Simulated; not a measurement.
A set of 12 reactions (hydrogenolysis), with CCSD(T)/CBS values in kJ/mol:

```csv
reaction,ΔE
`[Cl][Ge]([Cl])([Cl])[Br]` + H₂ → `[Cl][GeH]([Cl])[Br]` + HCl,42.0
`O[AsH][SiH3]` + H₂ → `O[AsH2]` + SiH₄,2.9
`CC1=C[CH]1[SnH3]` + H₂ → `CC1=CC1` + `[SnH4]`,-37.7
`[AlH2][C@H]1[SiH2][Si@@H]1S` + H₂ → `S[SiH]1C[SiH2]1` + `[AlH3]`,31.2
`[OH][SnH]([Br])[Br]` + H₂ → `[Br][SnH2][Br]` + H₂O,7.8
`Oc1ccc(O)cc1` + H₂ → `Oc1ccccc1` + H₂O,-93.1
`OC1(F)COC1` + H₂ → `FC1COC1` + H₂O,-72.6
`C[O][Ge]([OH])([Cl])[Cl]` + H₂ → `[OH][GeH]([Cl])[Cl]` + CH₃OH,21.9
`[F][In]([Cl])[N]([SiH3])[SiH3]` + H₂ → `[F][InH][Cl]` + `[SiH3]N[SiH3]`,5.5
`O[Si]1([O][AlH2])CN1` + H₂ → `O[SiH]1CN1` + `[OH][AlH2]`,106.1
`O[SiH](O)N[SiH](F)F` + H₂ → `O[SiH](O)N[SiH2]F` + H–F,137.4
`OB(Cl)C=S` + H₂ → `OBCl` + `C=S`,-1.3
```

Calculated with an electronic-structure code (gas phase, PBE0-D4/def2-TZVP geometries, no zero-point term in ΔE). CBS: MP2 limit from def2 TZ/QZ plus the TZ coupled-cluster correction, frozen cores. This one scheme is used for every species. Functionals use def2-TZVPP. B3LYP here is the variant with VWN-RPA as its local correlation; programs differ in this. def2 core potentials past Kr. For As, Br, Ge, In, Sn outer-core shells are correlated without core-valence functions, which leaves a few kJ/mol of doubt a bond. Scalar relativity is left out up to krypton. One conformer a species, not always the lowest.

(1) Give the mean, mean absolute and largest difference (level minus CCSD(T)/CBS, kJ/mol) for: r2SCAN-D4, PBE0-D4, B3LYP-D4, ωB97M-V, B2PLYP, B3LYP, MP2/def2-TZVPP, CCSD/def2-TZVPP, CCSD(T)/def2-TZVPP, HF/def2-QZVPP, MP2/def2-QZVPP, SCS-MP2/def2-QZVPP, MP2/CBS(def2), CCSD/CBS(def2). (Best estimate.)

The largest T1 diagnostic in the set is 0.016, for `C=S` (customary mark 0.02).

CCSD(T)/CBS is a level of theory with its own doubt, and the functionals carry their triple-zeta basis error, so these figures describe this set and don't rank the functionals.

## Answers

(1) The program gave:
```csv
level,mean,mean absolute,largest
r2SCAN-D4,3.6,7.4,17.2
PBE0-D4,-3.4,7.5,-20.8
B3LYP-D4,-1.0,5.1,-17.9
ωB97M-V,-2.3,6.0,-19.1
B2PLYP,-4.9,6.4,-18.8
B3LYP,-11.1,12.2,-34.8
MP2/def2-TZVPP,4.5,4.5,9.4
CCSD/def2-TZVPP,-6.7,6.7,-14.3
CCSD(T)/def2-TZVPP,-1.6,3.4,-7.3
HF/def2-QZVPP,-20.4,21.5,-42.3
MP2/def2-QZVPP,5.5,5.5,9.6
SCS-MP2/def2-QZVPP,0.3,2.1,-5.2
MP2/CBS(def2),6.1,6.4,11.2
CCSD/CBS(def2),-5.1,5.1,-8.4
```

Wall-clock times of runs on species here (2 to 14 atoms): PBE0-D4/def2-TZVPP single point (35 runs), 0.05 to 14 s each on 2 to 4 threads, plus one NVIDIA H100 GPU for 7 of the runs; B97M-V/def2-TZVPP single point (27 runs), 0.15 to 12 s each on 2 to 4 threads, plus one NVIDIA H100 GPU for 3 of the runs; CCSD(T)/def2-TZVPP single point (35 runs), 0.1 s to 4.6 min each on 2 to 4 threads, plus one NVIDIA H100 GPU for 8 of the runs; PBE0-D4/def2-TZVP vibrational analysis (27 runs), 0.15 s to 2.8 min each on 2 to 4 threads, plus one NVIDIA H100 GPU for 3 of the runs. They ran on various AMD EPYC, Arm Neoverse and Intel Xeon processors (where recorded). Some hosts and some GPUs were shared, and the program was a development build.
